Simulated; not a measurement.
Species: Ho3+. Configuration: [Kr] 4d10 4f10 5s1.75 5p6 6p0.25 (fractional occupations, a model configuration). Calculated with a radial shooting solver on a logarithmic mesh with Libxc functionals: scalar-relativistic Kohn-Sham, SCAN, spin-polarised, spherical densities, finite nucleus; open shells are filled with parallel spins first (spin-orbit coupling, left out, can overturn this in heavy ions); meta-GGA in the generalised Kohn-Sham scheme; Fermi nuclear charge, rms radius 5.2022 fm.

Local quantities along the radius. ELF = 1/(1 + alpha^2) is the electron localisation function; alpha = (tau - tau_W)/tau_unif compares the Pauli kinetic energy density with that of the uniform gas (summed over spins). tau is taken from the large components.

r (bohr)    ELF    alpha
0.001184  0.999  0.02428
0.001604  0.999  0.02581
0.002191  0.999  0.02863
0.00297   0.999  0.03334
0.004025  0.998  0.04137
0.005455  0.997  0.05568
0.007393  0.993  0.08311
0.01002   0.980   0.1411
0.01369   0.926   0.2828
0.01855   0.721   0.6221
0.02514   0.399    1.226
0.03407   0.351    1.359
0.04618   0.594   0.8273
0.06259   0.745   0.5858
0.08482   0.581   0.8487
0.1159    0.340    1.393
0.157     0.593   0.8287
0.2128    0.730   0.6083
0.2885    0.329    1.429
0.3909    0.409    1.202
0.5298    0.722   0.6201
0.7238    0.509   0.9829
0.981     0.337    1.402
1.329     0.564   0.8800
1.802     0.551   0.9030
2.442     0.116    2.755
3.309     0.015    8.083
4.521     0.067    3.731
6.128     0.014    8.278
8.304     0.000    60.63

On this mesh the ELF has minima near r = 0.029, 0.12, 0.34, 0.98, 3.3 bohr, which separate the shells, and maxima near 0.063 (0.74), 0.21 (0.73), 0.53 (0.72), 1.5 (0.62).

Self-consistent cycle (total energy in hartree, residual of the potential): 1: -12596.48705, 1e+01; 2: -12611.16105, 6e+00; 3: -12614.60790, 1e+00; 4: -12614.72440, 1e+00; 5: -12614.99697, 2e-01; 6: -12615.00860, 2e-02; 7: -12615.01110, 6e-03; 8: -12615.01105, 1e-03; 9: -12615.01103, 1e-03; 10: -12615.01101, 1e-04; 11: -12615.01101, 1e-05; 12: -12615.01101, 5e-06.

The run behind this took 0.29 s of wall time on one thread of AMD EPYC 7R43. The host was shared with other jobs, which can slow a run.
